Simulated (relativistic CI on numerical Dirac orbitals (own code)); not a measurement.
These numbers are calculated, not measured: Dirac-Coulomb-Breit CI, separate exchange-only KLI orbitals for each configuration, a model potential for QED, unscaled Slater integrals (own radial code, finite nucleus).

The strongest absorption lines from the ground level of an ion, among the configurations computed and to levels below about 160 eV (vacuum wavelength in nm, gf): 8.6703 (1.1), 8.7596 (0.35), 8.7809 (0.34), 8.9136 (0.33), 8.9946 (0.12), 9.0731 (0.23), 9.4751 (0.33), 9.6718 (0.24).

Task: Which ion is it?
A. Bk²²⁺
B. Md²⁶⁺
C. Bk²⁰⁺
D. Es²⁴⁺

Result: A. Bk²²⁺ has 75 electrons and the ground level 5s2 5p6 5d7 4F_9/2; the strongest line goes to 5s2 5p6 5d6 5f 2I°_11/2. The pattern of lines fixes the number of electrons, and along that sequence the line energies rise steadily with the charge (about as its square where n changes within one kind of shell, about linearly where n is kept but much faster in heavy ions where fine structure, which grows about as Z⁴, sets the gap, and irregularly where shells cross), which fixes Z. Configurations outside the model, such as inner-shell arrays, can give stronger lines. At this charge energies of transitions that change n are usually good to better than 1 %, and those within a shell (Δn = 0) to a few per cent. Terms inside the open d or f shell come out 10 to 20 % too wide with unscaled integrals.

LS names give the leading component of a level, which can be under half, so a name can repeat, a term be missing and a line seem to break the LS rules.

Run time: the calculation behind this took 2.5 s of wall time on one thread (processor not recorded).
